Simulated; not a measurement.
Input and output for `C#[C][Sn]([F])([C]#C)[C]#C`.

```yaml
crystal:
  periodic: [false, false, false]
  atoms:
    - {symbol: C, position_ang: [-1.047837, 0.547710, 2.914883]}
    - {symbol: C, position_ang: [-0.851748, 0.294566, 1.753754]}
    - {symbol: Sn, position_ang: [-0.497189, -0.133675, -0.225234]}
    - {symbol: F, position_ang: [-2.192280, -0.565470, -0.987975]}
    - {symbol: C, position_ang: [0.203338, 1.492208, -1.269849]}
    - {symbol: C, position_ang: [0.623052, 2.445524, -1.874646]}
    - {symbol: C, position_ang: [0.682526, -1.798809, -0.472276]}
    - {symbol: C, position_ang: [1.382442, -2.769156, -0.611168]}
    - {symbol: H, position_ang: [-1.226198, 0.771042, 3.942387]}
    - {symbol: H, position_ang: [0.990737, 3.289622, -2.412943]}
    - {symbol: H, position_ang: [1.998556, -3.630662, -0.736335]}
basis:
  gaussian: {orbitals: def2-SVP, point_charges: [{charge: -1.00, position_ang: [5.006, -0.461, 0.016]}]}
hamiltonian: {xc: {name: B97M-V}}
```

```sh
$ dft run in.yaml --threads 4 --pin off --events-out ev --progress --plain --max-ram 11315MiB
```

Output, abridged:

```
Functional definition: B97M-V
1561 factors; their error is unknown
mean field evaluation 1: about -14790.9727 eV, gradient 7.5e1 eV
mean field evaluation 2: about -14775.7872 eV, gradient 1.1e2 eV
mean field evaluation 4: about -14805.1490 eV, gradient 1.3e1 eV
mean field evaluation 8: about -14805.5630 eV, gradient 3.0e-1 eV
mean field evaluation 16: about -14805.5193 eV, gradient 7.4e-5 eV
mean field -14805.51932494 eV, -544.0927996502 hartree, gradient 7.2e-5 eV, S^2 0.000000; 0 other end points of the search recorded, 0 dependent functions left out
reference -14805.51939290 eV, -544.0928021476 hartree; 35, 35 occupied and 104, 104 virtual orbitals, 1561 factors
Total energy: -14805.51939290 eV, -544.0928021476 hartree
```

It took 10 s on 4 threads of an Intel Xeon on a shared host, with 0.29 GiB of host memory at the peak.
